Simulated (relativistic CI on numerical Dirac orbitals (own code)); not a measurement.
Method of calculation: Dirac-Coulomb-Breit CI, orbitals from a KLI potential per configuration, QED by a radiative potential, unscaled Slater integrals (own radial code, finite nucleus).

CI space (outside the closed core [Ar] 3d10): 4s²4p⁶, 4s²4p⁵4d, 4s²4p⁵4f, 4s4p⁶4d, 4s4p⁶4f, 4s²4p⁵5s, 4p⁶4d4f, 4s²4p⁵5p, 4s²4p⁵5d, 4s4p⁶5s, 4s²4p⁵5f, 4s²4p⁵5g, 4s4p⁶5p, 4p⁶4f5s, 4s4p⁶5d, 4s²4p⁵6s, 4s4p⁶5f, 4s²4p⁵6p, 4s4p⁶5g, 4s²4p⁵6d, 4s²4p⁵6f, 4p⁶4d², 4p⁵4d³, 4p⁵4d²4f, 4p⁵4d²5s, 4p⁵4d²5p, 4p⁶4f², 4p⁵4d4f², 4p⁵4f³, 4p⁵4f²5s, 4p⁵4f²5p, 4p⁶4d5s, 4p⁵4d4f5s, 4p⁵4d5s², 4p⁵4d5s5p. Double excitations out of closed p, d and f shells are left out; levels of such configurations are missing from the list, as are those of other unlisted configurations, and high levels can miss mixing partners. These lack a partner that the ground configuration has and come out too high: 4s²4p⁵5d, 4s²4p⁵5f, 4s²4p⁵5g, 4s²4p⁵6s, 4s²4p⁵6p.

At this charge energies of transitions that change n are usually good to better than 1 %, and those within a shell (Δn = 0) to a few per cent.

Outline of the computed level scheme of Db LXX. Lowest level of each configuration: 4s²4p⁶ ¹S0 at 0.00 eV; 4s²4p⁵4d ³P°0 at 263.98 eV; 4s²4p⁵4f ³D1 at 708.48 eV; 4s4p⁶4d ³D1 at 1126.97 eV; 4s4p⁶4f ³F°2 at 1568.91 eV; 4s²4p⁵5s ³P°2 at 1690.78 eV; 4s²4p⁵5p ³P1 at 1788.11 eV; 4s²4p⁵5d ³P°0 at 2212.69 eV.

Some strong electric-dipole decays among the lowest 45 levels: 4s²4p⁵5s ¹P°1 → 4s²4p⁶ ¹S0 (3.7e+13 s⁻¹); 4s²4p⁵4d ³D°1 → 4s²4p⁶ ¹S0 (2.6e+13 s⁻¹); 4s²4p⁵5p ³D2 → 4s²4p⁵4d ³F°3 (2.0e+13 s⁻¹); 4s4p⁶4d ³D2 → 4s²4p⁵4d ³F°3 (1.8e+13 s⁻¹); 4s4p⁶4f ³F°3 → 4s²4p⁵4f ³G4 (1.7e+13 s⁻¹); 4s4p⁶4f ³F°4 → 4s²4p⁵4f ³G5 (1.6e+13 s⁻¹); 4s4p⁶4d ³D3 → 4s²4p⁵4d ³F°4 (1.6e+13 s⁻¹); 4s²4p⁵5p ³D3 → 4s²4p⁵4d ³F°4 (1.3e+13 s⁻¹).

LS names give the leading component of a level, which can be under half, so a name can repeat, a term be missing and a line seem to break the LS rules.

Timing: the run behind this took 2.9 s of wall time on one thread of Intel Xeon 6975P-C (Granite Rapids). The host was shared, so the time is rough.
